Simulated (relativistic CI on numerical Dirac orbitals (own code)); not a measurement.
Radial Dirac CI calculation of Sb⁷⁺: levels, rates and radial parameters.

Command:

```sh
python run_levels.py task.json out
```

Input:

```
atom Sb  Z=51  charge=7  electrons=44
nucleus A=121  rms_radius_fm=4.6802
hamiltonian dirac-coulomb  breit=on  qed=on  c_scale=1
orbitals kli  potential=per-configuration
slater_scale 1
correlation none
mixing on
configurations
  [Kr] 4d8
  [Kr] 4d7 5s
  [Kr] 4d7 4f
  [Ar] 3d10 4s2 4p5 4d9
  [Kr] 4d7 5p
  [Kr] 4d6 5s2
  [Kr] 4d6 4f2
  [Ar] 3d10 4s2 4p4 4d10
  [Ar] 3d10 4s 4p6 4d9
  [Kr] 4d6 5s 5p
  [Kr] 4d7 5d
  [Kr] 4d6 4f 5s
  [Kr] 4d6 5p2
  [Ar] 3d10 4s2 4p5 4d8 4f
  [Kr] 4d7 6s
  [Kr] 4d7 6p
  [Kr] 4d6 4f 5p
  [Kr] 4d7 5f
  [Kr] 4d7 6d
  [Kr] 4d7 5g
  [Ar] 3d10 4p6 4d10
  [Kr] 4d7 7s
  [Kr] 4d7 7p
  [Ar] 3d10 4s2 4p5 4d8 5s
  [Kr] 4d7 6f
  [Ar] 3d10 4s 4p6 4d8 4f
  [Ar] 3d10 4s2 4p5 4d7 5s2
  [Ar] 3d10 4s2 4p5 4d7 5s 5p
  [Ar] 3d10 4s2 4p5 4d8 5p
  [Ar] 3d10 4s2 4p5 4d7 5p2
  [Ar] 3d10 4s2 4p4 4d9 5s
  [Ar] 3d10 4s 4p5 4d10
  [Ar] 3d10 4s2 4p5 4d8 5d
  [Ar] 3d10 4s2 4p4 4d9 5p
  [Ar] 3d10 4s 4p6 4d7 5s2
  [Ar] 3d10 4s2 4p5 4d8 6s
  [Ar] 3d10 4s2 4p4 4d9 4f
  [Ar] 3d10 4s 4p6 4d8 5s
  [Ar] 3d10 4s2 4p5 4d8 6p
  [Ar] 3d10 4s2 4p5 4d8 5f
end
```

Hardware: one thread of Neoverse-N1, on a shared host. Rates were computed among at most 500 levels.

How large is the problem, and how long does it take?

12781 determinants at the lowest M give 12781 levels; 368 SCF iterations in all; about 39 s of CPU and 0.72 GiB at the peak.
